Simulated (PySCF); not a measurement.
**Input and output**

[Yb(Cp)2]+ (singlet in the valence; each metal's 4f electrons, 13 of them, lie in its core potential, out of spins and levels). PySCF 2.14.0, RKS r2SCAN, Yb lcecp-1-SVP with ECP59, C def2-SVP, H def2-SVP; non-relativistic Hamiltonian with scalar-relativistic core potentials where named; density fitting; no spin-orbit coupling. Purpose: level r2SCAN.

```python
mol = gto.M(atom='''
Yb     0.59993     0.09424    -0.00010
C     -0.16231     1.19237     2.18623
C     -1.23901     0.35974     1.74628
C     -0.80340    -1.00449     1.82245
C      0.54075    -1.01152     2.31405
C      0.94131     0.34622     2.53334
H     -0.19324     2.28787     2.28565
H     -2.24090     0.70203     1.45229
H     -1.41521    -1.89019     1.59987
H      1.14479    -1.90599     2.52977
H      1.90151     0.67666     2.95724
C     -0.13927    -1.23952    -2.05311
C     -1.23376    -0.38420    -1.70895
C     -0.82371     0.97083    -1.92915
C      0.52244     0.95099    -2.41868
C      0.94731    -0.41419    -2.49275
H     -0.15045    -2.33937    -2.03525
H     -2.22903    -0.71155    -1.37844
H     -1.45298     1.86369    -1.80224
H      1.10962     1.82787    -2.73142
H      1.91530    -0.76980    -2.87711''',
    basis={'Yb': 'lcecp-1-SVP', 'C': 'def2-SVP', 'H': 'def2-SVP'},
    ecp={'Yb': 'lcecp-1-SVP'},
    charge=1, spin=0)
mf = dft.RKS(mol, xc='R2SCAN')
mf.grids.atom_grid = (75, 302)  # f atoms: unpruned, at least (60, 302)
mf = mf.density_fit()  # fitting sets: Yb AutoAux, C def2-universal-JKFIT, H def2-universal-JKFIT
mf.conv_tol = 1e-08; mf.max_cycle = 55
mf.kernel(dm0)  # dm0: converged density of the relaxed state
mf.nuc_grad_method().kernel()
```

Run from Python with OMP_NUM_THREADS=4; the lines above give its settings. Where DIIS fails, smearing, a level shift and second-order steps follow.
It took 32 s on 4 threads of Arm Neoverse V2 (shared host), from an already converged density.

**Question.** Where do the frontier levels lie, over both spins?

**Answer.** HOMO -10.35 eV, LUMO -6.65 eV. The 4f levels lie in the core potential and are missing.

**Question.** What are the Mulliken charges and spins?

**Answer.** 
| atom | charge (e) | spin (e) |
| --- | --- | --- |
| Yb1 | 0.973 | 0.000 |
| C2 | -0.109 | 0.000 |
| C3 | -0.078 | 0.000 |
| C4 | -0.095 | 0.000 |
| C5 | -0.107 | 0.000 |
| C6 | -0.114 | 0.000 |
| H7 | 0.105 | 0.000 |
| H8 | 0.102 | 0.000 |
| H9 | 0.103 | 0.000 |
| H10 | 0.105 | 0.000 |
| H11 | 0.101 | 0.000 |
| C12 | -0.110 | 0.000 |
| C13 | -0.065 | 0.000 |
| C14 | -0.107 | 0.000 |
| C15 | -0.108 | 0.000 |
| C16 | -0.111 | 0.000 |
| H17 | 0.105 | 0.000 |
| H18 | 0.101 | 0.000 |
| H19 | 0.104 | 0.000 |
| H20 | 0.103 | 0.000 |
| H21 | 0.102 | 0.000 |
The spin of the 4f electrons in the core isn't counted.

**Question.** What forces act on the atoms (eV/Å)?

**Answer.** 
```
Yb  -0.08 -0.01  0.00
C    0.00 -0.17 -0.03
C    0.16 -0.06  0.05
C    0.08  0.15  0.04
C   -0.08  0.13 -0.05
C   -0.14 -0.05 -0.07
H    0.01 -0.25 -0.02
H    0.23 -0.08  0.05
H    0.14  0.20  0.04
H   -0.14  0.21 -0.05
H   -0.22 -0.07 -0.10
C   -0.01  0.17  0.01
C    0.16  0.06 -0.06
C    0.08 -0.15 -0.02
C   -0.07 -0.13  0.06
C   -0.14  0.06  0.07
H    0.00  0.25  0.00
H    0.23  0.08 -0.06
H    0.14 -0.20 -0.02
H   -0.14 -0.20  0.07
H   -0.22  0.08  0.09
```
Forces carry noise of the integration grid, about 0.01 to 0.03 eV/Å.

The geometry was relaxed with BP86 (Yb lcecp-1-SVP with ECP59, C def2-SVP, H def2-SVP).

An lcecp potential fixes the number of 4f electrons, so in runs with it no electron can move into or out of that shell.
